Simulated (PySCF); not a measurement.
Isomers of C2H6BN. Gas-phase values, no solvent. One relaxed conformer stands for each flexible species; it need not be the lowest. Strings in code marks are SMILES.

Quantity: electronic energy of isomers of C2H6BN relative to `C=CBN` (C–C–B–N torsion 180°), in kcal/mol.

Case: `B=NCC`. Geometry of `CCN=B` (neutral, multiplicity 1, Å):

```xyz
10

B      2.0036     1.0168    -0.1721
N      1.1043     0.2323     0.1431
C      0.0440    -0.6358     0.4851
C     -1.3164    -0.0923     0.0518
H      2.8591     1.7536    -0.4672
H      0.0444    -0.8006     1.5678
H      0.2118    -1.6139     0.0220
H     -1.5128     0.8695     0.5271
H     -1.3448     0.0493    -1.0293
H     -2.1100    -0.7874     0.3325
```

Question: Give the electronic energy of isomers of C2H6BN relative to `C=CBN` (C–C–B–N torsion 180°) at the level B3LYP-D3(BJ)/def2-TZVP (PySCF).

Answer: 14.5 kcal/mol.
